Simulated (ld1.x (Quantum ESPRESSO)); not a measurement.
**Building the TM potential for copper (Cu) (revPBE, scalar-relativistic).**

ld1.x (Quantum ESPRESSO) 7.5 was run on this input:

```
&input
   title='Cu', zed=29., rel=1, dft='REVPBE', iswitch=3,
   config='[Ar] 3d10 4s1 4p0',
   nld=3, rlderiv=2.35, eminld=-7.0, emaxld=5.0, deld=0.02
 /
 &inputp
   pseudotype=2, tm=.true., lloc=-1, rcloc=0.75,
   nlcc=.true., new_core_ps=.true., rcore=0.90,
   file_pseudopw='Cu.UPF', file_wfcaegen='ae.wfc', file_wfcncgen='nc.wfc', file_beta='beta', file_chi='chi'
 /
3
4S  1  0   1.00   0.00  2.15  2.15  0.0
3P  2  1   6.00   0.00  0.95  0.95  0.0
3D  3  2  10.00   0.00  0.95  0.95  0.0
 &test
   configts(1)='3p6 3d10 4s1 4p0'
 /
```

Command:

```bash
ld1.x < Cu.in > Cu.out
```

Resulting log (shortened: banner, matrices, multipoles, cross overlaps and the repeated all-electron block are left out):

```
Program LD1 v.7.5
     --------------------------- All-electron run ----------------------------

     Cu
     scalar relativistic calculation

     atomic number is 29.00
     dft =REVPBE   lsd =0 sic =0 latt =0  beta=0.20 tr2=1.0E-14
     Exchange-correlation= REVPBE
                           (   1   4   4   4   0   0   0)
     mesh =1199 r(mesh) = 100.25372 a.u. xmin = -7.00 dx = 0.01250
     1 Ry =  13.60569312 eV, c = 137.03599908

     n l     nl                  e(Ry)          e(Ha)          e(eV)
     1 0     1S 1( 2.00)      -650.5975      -325.2988     -8851.8306
     2 0     2S 1( 2.00)       -78.0964       -39.0482     -1062.5558
     2 1     2P 1( 6.00)       -67.3874       -33.6937      -916.8520
     3 0     3S 1( 2.00)        -8.4318        -4.2159      -114.7201
     3 1     3P 1( 6.00)        -5.2997        -2.6498       -72.1059
     3 2     3D 1(10.00)        -0.3643        -0.1822        -4.9568
     4 0     4S 1( 1.00)        -0.3313        -0.1656        -4.5075
     4 1     4P 1( 0.00)        -0.0502        -0.0251        -0.6824

     final scf error:  7.7E-15 reached in  38 iterations

     Etot =   -3310.002596 Ry,   -1655.001298 Ha,  -45034.879561 eV

     Ekin =    3359.250309 Ry,    1679.625155 Ha,   45704.928832 eV
     Encl =   -7969.700117 Ry,   -3984.850058 Ha, -108433.294068 eV
     Eh   =    1435.829902 Ry,     717.914951 Ha,   19535.461027 eV
     Exc  =    -135.382691 Ry,     -67.691346 Ha,   -1841.975352 eV

     normalization and overlap integrals

     s(1S/1S) =  1.000000  <r> =   0.0521  <r2> =    0.0037  r(max) =   0.0341
     s(2S/2S) =  1.000000  <r> =   0.2351  <r2> =    0.0652  r(max) =   0.1960
     s(2P/2P) =  1.000000  <r> =   0.2064  <r2> =    0.0523  r(max) =   0.1585
     s(3S/3S) =  1.000000  <r> =   0.7118  <r2> =    0.5861  r(max) =   0.6112
     s(3P/3P) =  1.000000  <r> =   0.7494  <r2> =    0.6649  r(max) =   0.6189
     s(3D/3D) =  1.000000  <r> =   1.0467  <r2> =    1.5737  r(max) =   0.6036
     s(4S/4S) =  1.000000  <r> =   2.9526  <r2> =   10.3595  r(max) =   2.2710
     s(4P/4P) =  1.000000  <r> =   5.4268  <r2> =   36.7333  r(max) =   3.7442

     ------------------------ End of All-electron run ------------------------

     --------------------- Generating NC pseudopotential ---------------------

      Generating local potential from pseudized AE potential:
      Matching radius rcloc =   0.7500

      Local pseudo, rcloc= 0.747 Estimated cut-off energy=    44.57 Ry

      Computing core charge for nlcc:

       r > 0.90 : true rho core
      Core charge pseudized with two Bessel functions
      Integrated core pseudo-charge :   2.79

      Wfc   4S  rcut= 2.133  Using Troullier-Martins method

      Wfc   3P  rcut= 0.959  Using Troullier-Martins method

      Wfc   3D  rcut= 0.959  Using Troullier-Martins method

     ------------------- End of pseudopotential generation -------------------

     Computing logarithmic derivative in   2.34310
     Computing logarithmic derivative in   2.34310
     Computing the partial wave expansion
     R is outside the sphere for l=    0 j= 0.00
     R is outside the sphere for l=    1 j= 0.00
     R is outside the sphere for l=    2 j= 0.00

     ---------------------- Testing the pseudopotential ----------------------

     Cu
     scalar relativistic calculation

     atomic number is 29.00   valence charge is 17.00
     dft =REVPBE   lsd =0 sic =0 latt =0  beta=0.20 tr2=1.0E-14
     mesh =1199 r(mesh) = 100.25372 xmin = -7.00 dx = 0.01250

     n l     nl             e AE (Ry)        e PS (Ry)    De AE-PS (Ry)
     2 1     3P   1( 6.00)       -5.29968       -5.29975        0.00007
     3 2     3D   1(10.00)       -0.36432       -0.36431       -0.00000
     1 0     4S   1( 1.00)       -0.33129       -0.33130        0.00000
     3 1     4P   1( 0.00)       -0.05016       -0.05051        0.00035

     eps = 9.1E-15  iter =  6

     Etot =   -3310.002596 Ry,   -1655.001298 Ha,  -45034.879561 eV
     Etotps =  -305.015180 Ry,    -152.507590 Ha,   -4149.942931 eV

     Ekin =     225.918102 Ry,     112.959051 Ha,    3073.772366 eV
     Encl =    -754.229043 Ry,    -377.114521 Ha,  -10261.808902 eV
     Ehrt =     272.211298 Ry,     136.105649 Ha,    3703.623379 eV
     Ecxc =     -40.721541 Ry,     -20.360771 Ha,    -554.044795 eV
     (Ecc =      -4.567211 Ry,      -2.283606 Ha,     -62.140076 eV)
     Epseu=      -8.193995 Ry,      -4.096997 Ha,    -111.484979 eV

     ---------------------- End of pseudopotential test ----------------------
```

Note: ghost state, extra bound levels that the all-electron valence spectrum of the same l lacks: s at -312.9 eV. A true bound ghost makes a file unfit for plane-wave use.

Generation and configuration tests took about 3.6 s on one core of a shared server CPU.

Transferability test of the new file with ld1.x, input:

```
&input
   title='Cu', zed=29., rel=1, dft='REVPBE', iswitch=2,
   config='[Ar] 3d10 4s1 4p0'
 /
 &test
   file_pseudo='Cu.UPF', nconf=8,
   configts(1)='3p6 3d10 4s1 4p0',
   configts(2)='3p6 3d10 4s0 4p0',
   configts(3)='3p6 3d9 4s0 4p0',
   configts(4)='3p6 3d8 4s0 4p0',
   configts(5)='3p6 3d10 4s0 4p1',
   configts(6)='3p5 3d10 4s1 4p0',
   configts(7)='3p6 3d9 4s2 4p0',
   configts(8)='3p6 3d10 4s0.5 4p0'
 /
```

```bash
ld1.x < Cu.test.in > Cu.test.out
```

Pseudopotential blocks of its output, shortened (energy terms left out; the distinct warnings before each block abridged to one line each):

```
     ---------------------- Testing the pseudopotential ----------------------

     n l     nl             e AE (Ry)        e PS (Ry)    De AE-PS (Ry)
     2 1     3P   1( 6.00)       -5.29968       -5.29975        0.00007
     3 2     3D   1(10.00)       -0.36432       -0.36431       -0.00000
     1 0     4S   1( 1.00)       -0.33129       -0.33130        0.00000
     3 1     4P   1( 0.00)       -0.05016       -0.05051        0.00035

     eps = 1.4E-15  iter =  6

     Etot =   -3310.002596 Ry,   -1655.001298 Ha,  -45034.879561 eV
     Etotps =  -305.015184 Ry,    -152.507592 Ha,   -4149.942992 eV

     ---------------------- End of pseudopotential test ----------------------

          ---------------------- Testing the pseudopotential ----------------------

     n l     nl             e AE (Ry)        e PS (Ry)    De AE-PS (Ry)
     2 1     3P   1( 6.00)       -5.93222       -5.92940       -0.00282
     3 2     3D   1(10.00)       -0.99458       -0.99351       -0.00108
     1 0     4S   1( 0.00)       -0.86284       -0.86501        0.00217
     3 1     4P   1( 0.00)       -0.47822       -0.47971        0.00149

     eps = 1.0E-15  iter = 10

     Etot =   -3309.413713 Ry,   -1654.706857 Ha,  -45026.867398 eV
     Etotps =  -304.425388 Ry,    -152.212694 Ha,   -4141.918408 eV
     dEtot_ae =       0.588883 Ry
     dEtot_ps =       0.589796 Ry,   Delta E=      -0.000913 Ry

     ---------------------- End of pseudopotential test ----------------------

          ---------------------- Testing the pseudopotential ----------------------

     n l     nl             e AE (Ry)        e PS (Ry)    De AE-PS (Ry)
     2 1     3P   1( 6.00)       -7.16935       -7.16824       -0.00111
     3 2     3D   1( 9.00)       -2.16838       -2.16758       -0.00080
     1 0     4S   1( 0.00)       -1.63083       -1.63324        0.00241
     3 1     4P   1( 0.00)       -1.12445       -1.12731        0.00286

     eps = 1.1E-15  iter = 10

     Etot =   -3307.855172 Ry,   -1653.927586 Ha,  -45005.662360 eV
     Etotps =  -302.867917 Ry,    -151.433959 Ha,   -4120.727940 eV
     dEtot_ae =       2.147425 Ry
     dEtot_ps =       2.147267 Ry,   Delta E=       0.000158 Ry

     ---------------------- End of pseudopotential test ----------------------

          Warning: n=1, l=0 expected 0 nodes, found 1
     ---------------------- Testing the pseudopotential ----------------------

     n l     nl             e AE (Ry)        e PS (Ry)    De AE-PS (Ry)
     2 1     3P   1( 6.00)       -8.65419       -8.66001        0.00582  !
     3 2     3D   1( 8.00)       -3.58653       -3.58941        0.00287
     1 0     4S   1( 0.00)       -2.52731       -2.52731        0.00000
     3 1     4P   1( 0.00)       -1.91273       -1.91856        0.00583  !

     eps = 9.3E-15  iter = 21

     Etot =   -3304.996124 Ry,   -1652.498062 Ha,  -44966.763031 eV
     Etotps =  -300.007953 Ry,    -150.003976 Ha,   -4081.816140 eV
     dEtot_ae =       5.006473 Ry
     dEtot_ps =       5.007231 Ry,   Delta E=      -0.000759 Ry

     ---------------------- End of pseudopotential test ----------------------

          ---------------------- Testing the pseudopotential ----------------------

     n l     nl             e AE (Ry)        e PS (Ry)    De AE-PS (Ry)
     2 1     3P   1( 6.00)       -5.45917       -5.45572       -0.00345
     3 2     3D   1(10.00)       -0.52159       -0.51953       -0.00206
     1 0     4S   1( 0.00)       -0.43841       -0.43913        0.00072
     3 1     4P   1( 1.00)       -0.12198       -0.12216        0.00018

     eps = 9.2E-15  iter = 17

     Etot =   -3309.702273 Ry,   -1654.851136 Ha,  -45030.793453 eV
     Etotps =  -304.714778 Ry,    -152.357389 Ha,   -4145.855758 eV
     dEtot_ae =       0.300323 Ry
     dEtot_ps =       0.300406 Ry,   Delta E=      -0.000083 Ry

     ---------------------- End of pseudopotential test ----------------------

          ---------------------- Testing the pseudopotential ----------------------

     n l     nl             e AE (Ry)        e PS (Ry)    De AE-PS (Ry)
     2 1     3P   1( 5.00)       -6.44878       -6.44500       -0.00378
     3 2     3D   1(10.00)       -1.43935       -1.44127        0.00191
     1 0     4S   1( 1.00)       -0.99566       -0.99168       -0.00398
     3 1     4P   1( 0.00)       -0.56045       -0.56106        0.00061

     eps = 9.1E-15  iter = 11

     Etot =   -3304.160171 Ry,   -1652.080086 Ha,  -44955.389322 eV
     Etotps =  -299.172475 Ry,    -149.586238 Ha,   -4070.448890 eV
     dEtot_ae =       5.842425 Ry
     dEtot_ps =       5.842709 Ry,   Delta E=      -0.000284 Ry

     ---------------------- End of pseudopotential test ----------------------

          ---------------------- Testing the pseudopotential ----------------------

     n l     nl             e AE (Ry)        e PS (Ry)    De AE-PS (Ry)
     2 1     3P   1( 6.00)       -5.68097       -5.68764        0.00667  !
     3 2     3D   1( 9.00)       -0.69506       -0.69867        0.00362
     1 0     4S   1( 2.00)       -0.42152       -0.41910       -0.00242
     3 1     4P   1( 0.00)       -0.08403       -0.08496        0.00093

     eps = 4.4E-15  iter = 14

     Etot =   -3309.856411 Ry,   -1654.928205 Ha,  -45032.890609 eV
     Etotps =  -304.866384 Ry,    -152.433192 Ha,   -4147.918462 eV
     dEtot_ae =       0.146185 Ry
     dEtot_ps =       0.148800 Ry,   Delta E=      -0.002615 Ry

     ---------------------- End of pseudopotential test ----------------------

          ---------------------- Testing the pseudopotential ----------------------

     n l     nl             e AE (Ry)        e PS (Ry)    De AE-PS (Ry)
     2 1     3P   1( 6.00)       -5.59891       -5.59750       -0.00141
     3 2     3D   1(10.00)       -0.66326       -0.66259       -0.00067
     1 0     4S   1( 0.50)       -0.58493       -0.58565        0.00073
     3 1     4P   1( 0.00)       -0.24735       -0.24809        0.00075

     eps = 6.6E-15  iter =  9

     Etot =   -3309.774621 Ry,   -1654.887311 Ha,  -45031.777805 eV
     Etotps =  -304.787030 Ry,    -152.393515 Ha,   -4146.838803 eV
     dEtot_ae =       0.227975 Ry
     dEtot_ps =       0.228154 Ry,   Delta E=      -0.000179 Ry

     ---------------------- End of pseudopotential test ----------------------
```
